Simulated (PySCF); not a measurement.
Job file and geometry (Å, from GFN2-xTB) of an NMR shielding run on `[CH3][GeH2][N]([SiH3])C1=CCC1`, C5H13GeNSi, PySCF 2.14.0, density-fitted response routines, GIAO PBE0/pcSseg-1 NMR shielding, non-relativistic, gas phase; density fitting, a coarse starting grid and PySCF grid level 2 are the driver's defaults:

```
$ OMP_NUM_THREADS=1 python probes_run.py task.json out

{"job": {"kind": "nmr", "xc": "PBE0", "basis": "pcSseg-1"}, "charge": 0, "multiplicity": 1}
C      2.625845    -1.277660    -0.075908
Ge     1.761205    -0.019820     1.168890
N      0.288241     0.771313     0.363693
Si     0.322012     2.322730    -0.417374
C     -0.823000    -0.025099     0.222266
C     -1.141608    -1.285630     0.541767
C     -2.540806    -1.177728    -0.007869
C     -2.169825     0.281340    -0.378542
H      3.449800    -1.795908     0.407310
H      3.013743    -0.745781    -0.941800
H      1.909178    -2.017672    -0.422395
H      2.657640     1.124680     1.556656
H      1.249861    -0.691528     2.416242
H      0.288112     2.161371    -1.877745
H      1.578607     2.942647    -0.001901
H     -0.838463     3.096329     0.031411
H     -0.622425    -2.102381     1.012966
H     -2.761914    -1.819844    -0.861482
H     -3.345104    -1.268966     0.723052
H     -2.745932     1.045498     0.140976
H     -2.164089     0.499050    -1.445981
```

Q: Write the output of this run.

A: 
```
coarse grid: 76984 points
cycle   1  E = -2618.5215716828  dE =  2.435e-01  |g| = 9.782e-01  |ddm| = 4.300e+00
cycle   2  E = -2618.4723290552  dE =  4.924e-02  |g| = 1.053e+00  |ddm| = 1.298e+00
cycle   3  E = -2618.6219467667  dE = -1.496e-01  |g| = 9.666e-02  |ddm| = 8.335e-01
cycle   4  E = -2618.6235518835  dE = -1.605e-03  |g| = 4.506e-02  |ddm| = 1.205e-01
cycle   5  E = -2618.6239339874  dE = -3.821e-04  |g| = 1.021e-02  |ddm| = 4.482e-02
cycle   6  E = -2618.6239543060  dE = -2.032e-05  |g| = 4.393e-03  |ddm| = 1.343e-02
cycle   7  E = -2618.6239587374  dE = -4.431e-06  |g| = 1.009e-03  |ddm| = 4.654e-03
final grid: 161832 points
cycle   8  E = -2618.6240490825  dE =  2.888e-07  |g| = 1.617e-03  |ddm| = 4.246e-03
cycle   9  E = -2618.6240476113  dE =  1.471e-06  |g| = 2.924e-03  |ddm| = 4.085e-03
cycle  10  E = -2618.6240497139  dE = -2.103e-06  |g| = 2.692e-04  |ddm| = 2.742e-03
cycle  11  E = -2618.6240497311  dE = -1.718e-08  |g| = 4.068e-05  |ddm| = 2.724e-04
cycle  12  E = -2618.6240497314  dE = -2.983e-10  |g| = 6.247e-06  |ddm| = 3.492e-05
converged SCF energy = -2618.6240497314

GIAO shielding tensors (ppm)
atom      isotropic    diamagn.    paramagn.     s11        s22        s33       span
  0 C      191.155     252.085     -60.931    178.374    195.102    199.989     21.615
  1 Ge    1393.793    2756.672   -1362.879   1254.557   1392.965   1533.856    279.299
  2 N      203.273     337.348    -134.075    133.134    226.769    249.916    116.782
  3 Si     402.787     882.252    -479.466    365.434    375.766    467.160    101.726
  4 C       32.348     251.187    -218.839    -71.187     45.120    123.111    194.299
  5 C       83.936     255.500    -171.564      7.050    103.843    140.915    133.864
  6 C      163.480     255.973     -92.493    147.485    163.895    179.061     31.576
  7 C      154.497     251.351     -96.854    146.352    149.946    167.193     20.840
  8 H       31.679      28.101       3.578     26.473     27.768     40.796     14.323
  9 H       31.333      31.062       0.271     26.229     28.874     38.897     12.668
 10 H       30.632      32.897      -2.265     24.422     29.952     37.522     13.100
 11 H       27.067      30.299      -3.232     19.999     23.026     38.175     18.176
 12 H       26.721      30.510      -3.789     20.303     22.455     37.406     17.103
 13 H       26.790      30.954      -4.164     23.456     24.380     32.534      9.078
 14 H       27.154      30.906      -3.752     22.917     26.881     31.665      8.748
 15 H       26.733      30.492      -3.759     22.922     25.046     32.232      9.310
 16 H       27.058      34.977      -7.918     23.427     26.659     31.089      7.663
 17 H       29.384      30.642      -1.258     25.550     27.031     35.571     10.021
 18 H       29.373      29.983      -0.610     25.527     26.767     35.824     10.296
 19 H       28.826      30.320      -1.494     24.910     27.734     33.835      8.925
 20 H       28.923      31.088      -2.165     25.295     27.819     33.657      8.363
```

Relativistic effects, spin–orbit coupling among them, are left out; they matter for Ge and for the light atoms bonded to it.

Size and cost of the density-fitted run: 232 basis functions, 60 s wall time on 1 thread of an Arm Neoverse V1, shared host; peak memory 1 GiB.
